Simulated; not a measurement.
Isolated molecules relaxed with PBE0-D4/def2-TZVP; ΔE leaves out vibrations. CCSD(T)/CBS is the MP2 limit (def2-TZVPP, def2-QZVPP) plus CCSD(T) − MP2 in def2-TZVPP, frozen cores. This one scheme is used for every species. One conformer a species, not always the lowest.

Reaction (hydrogenolysis of a B–O bond): `C[SiH2]OB(N)F` + H₂ → `NBF` + `C[SiH2]O`

| species | CCSD/CBS(def2) energy (Eh) |
| --- | --- |
| `C[SiH2]OB(N)F` | -585.99233 |
| H₂ | -1.17544 |
| `NBF` | -181.17890 |
| `C[SiH2]O` | -405.94979 |

(1) Work out ΔE.

Largest T1 diagnostic among the species: 0.012.

Answers

(1) ΔE = (-181.17890) + (-405.94979) − (-585.99233) − (-1.17544) = 0.03908 Eh = +102.6 kJ/mol. CCSD(T)/CBS gives +104.1 kJ/mol.

From PBE to PBE0 (25 % exact exchange), in def2-TZVPP and without D4, ΔE moves by +3.5 kJ/mol. The D4 term adds +9.5 kJ/mol with B3LYP and +5.4 kJ/mol with PBE0; it sums over pairs of atoms, weighted by their polarisabilities, and B3LYP, whose exchange is more repulsive, gets the larger term.

B3LYP here is the variant with VWN-RPA as its local correlation; programs differ in this.

Wall-clock times of runs on species here: CCSD(T)/def2-TZVPP single point (4 runs), 0.1 to 56 s each. They ran on 2 threads of AMD EPYC 7R13 (where recorded), plus one NVIDIA H100 GPU for one of the runs. Some shared hosts and GPUs; development build.
